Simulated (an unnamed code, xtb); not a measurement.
Ranking isomers of C3H7BrOSi2

3 gas-phase structures of C3H7BrOSi2, from a drawn sample of its isomers (lower ones may exist). Each was relaxed with GFN2-xTB; where two conformers were screened, the lower at r2SCAN-D4/def2-SVP is listed:

A. `CC#C[Si@H](Br)O[SiH3]`, a singlet
B. `Br[C@@H]1CC12[SiH2]O[SiH2]2`, a singlet
C. `[SiH3]/C=C1\CO[Si@@H]1Br`, a singlet

Problem. Make a reasoned guess at their ranking by r2SCAN-D4/def2-SVP single-point energy.

Solution. Calculated order at r2SCAN-D4/def2-SVP: A (0.0), B (28.2), C (29.0) kcal/mol. Less than 1 kcal/mol parts B and C, so the order within that pair means little.

Energies above the lowest of each column, in kcal/mol; the last columns are at B3LYP-D3(BJ)/def2-SVP geometries:

```
structure  GFN2-xTB  HF/STO-3G  r2SCAN-D4/def2-SVP  B3LYP-D3(BJ)/def2-SVP  CCSD(T)/def2-SVP + ΔMP2/def2-TZVPP
        A       0.0        0.0                 0.0                    0.0                                 0.0
        B      36.1       18.0                28.2                   33.1                                34.7
        C      43.4        4.1                29.0                   32.6                                38.5
```

Every level run on A puts it lowest or level with the lowest. Flexible structures stand in one conformer each, not always the lowest. ΔMP2 is the change of the MP2 energy from the smaller to the larger basis.

Programs: unnamed code, xtb 6.7.1.

Wall-clock times with 14 atoms in the input: unnamed code (15 runs), 0.28 s to 2.1 min each. They ran on 4 threads of Arm Neoverse V1. Each time covers all that its run computed. The hosts were shared, and the unnamed code was a development build.
